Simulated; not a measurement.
Reactions of C3H3FS (`FCC=C=S`).

Gas-phase electronic energies from the program, PBE0-D4/def2-TZVP geometries. CCSD(T)/CBS adds triple-zeta CCSD(T) − MP2 to the extrapolated MP2 energy (def2 sets, frozen cores). This one scheme is used for every species, atoms too. Functionals use def2-TZVPP. Open shells (•) are unrestricted, without spin–orbit coupling. Spin–orbit coupling would lower the free atoms: a little for C, F, S. Bonds to Br are less sure, by a few kJ/mol each and by 10 to 20 or more in all where they break to atoms, as the def2 sets lack core-valence functions. Scalar relativity is left out up to krypton. One conformer a species, not always the lowest.

```csv
reaction,HF/CBS(def2) (kJ/mol),PBE-D4 (kJ/mol),ωB97X-V (kJ/mol),CCSD(T)/CBS(def2) (kJ/mol)
`FCC=C=S` → `FCC1=CS1`,137,136,123,127
`FCC=C=S` + H₂ → `C=C=S` + `CF`,-70,-39,-47,-47
`FCC=C=S` + `BBr` → `S=C=CBBr` + `CF`,-88,-102,-92,-95
`FCC=C=S` + `CBS` → `CBSCF` + `C=C=S`,20,13,14,15
`FCC=C=S` → `C=C=S` + `[CH]F`,326,390,377,372
`FCC=C=S` + `CC(F)(F)CF` → `CC(F)(F)C(F)CF` + `C=C=S`,1,2,-5,-2
`FCC=C=S` + H₂ → `CC=C=S` + H–F,-107,-93,-96,-109
`FCC=C=S` → `FC=C=S` + `[CH2]` (triplet),344,489,494,484
`FCC=C=S` → 3 C• + F• + 3 H• + S•,2285,3425,3270,3261
`FCC=C=S` → `FC1C=C1S`,95,86,74,91
```

Largest T1 diagnostic: 0.018, for `[CH]F`.

Wall-clock times of runs on species here: PBE0-D4/def2-TZVP vibrational analysis (16 runs), 0.15 s to 4.8 min each. They ran on 2 to 4 threads of various AMD EPYC, Arm Neoverse and Intel Xeon processors (where recorded), plus one NVIDIA H100 GPU for one of the runs. Some shared hosts and GPUs; development build.
